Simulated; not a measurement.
Results of a calculation; reference values are marked as such.
Species: Gd4+. Configuration: [Kr] 4d10 4f6 5s2 5p5.5 6s0.5 (fractional occupations, a model configuration).

Code: a radial shooting solver on a logarithmic mesh with Libxc functionals. Model: scalar-relativistic Kohn-Sham, r2SCAN, spin-polarised, spherical densities, finite nucleus; open shells are filled with parallel spins first (spin-orbit coupling, left out, can overturn this in heavy ions); meta-GGA in the generalised Kohn-Sham scheme; Fermi nuclear charge, rms radius 5.1569 fm.

Energy parts (hartree):
total: -11268.1633
kinetic: 12099.1729
electron-nucleus: -27378.7309
Hartree: 4259.1322
exchange-correlation: -247.7375

Orbitals (lengths in bohr, moments of r in powers of bohr; <r^-3> diverges for s and p1/2):
| orbital | occ. | eigenvalue (hartree) | <r^-3> |
|---|---|---|---|
| 1s up | 1 | -1845.554 | - |
| 1s down | 1 | -1845.551 | - |
| 2s up | 1 | -307.0450 | - |
| 2s down | 1 | -307.0447 | - |
| 2p up | 3 | -273.3177 | 11430 |
| 2p down | 3 | -273.3157 | 11430 |
| 3s up | 1 | -69.86027 | - |
| 3s down | 1 | -69.74370 | - |
| 3p up | 3 | -59.35696 | 2403 |
| 3p down | 3 | -59.23982 | 2409 |
| 3d up | 5 | -45.47648 | 322.6 |
| 3d down | 5 | -45.38489 | 323.6 |
| 4s up | 1 | -15.78077 | - |
| 4s down | 1 | -15.50649 | - |
| 4p up | 3 | -12.29291 | 535.6 |
| 4p down | 3 | -12.01842 | 534.2 |
| 4d up | 5 | -7.44687 | 60.83 |
| 4d down | 5 | -7.17059 | 60.57 |
| 5s up | 1 | -3.55515 | - |
| 5s down | 1 | -3.40868 | - |
| 5p up | 3 | -2.63113 | 87.49 |
| 5p down | 2.5 | -2.51781 | 80.95 |
| 4f up | 6 | -2.17459 | 8.901 |
| 4f down | 0 | -1.91179 | 8.638 |
| 6s up | 0.5 | -1.22364 | - |

The highest occupied level is 6s up at -33.297 eV. The configuration is held as typed, so some empty levels lie below it. Summed over all electrons, <r^2> = 34.87 bohr^2, which gives a Langevin (diamagnetic) susceptibility term of -27.6 x 10^-6 cm^3/mol.

The run behind this took 0.29 s on one thread (processor not recorded).
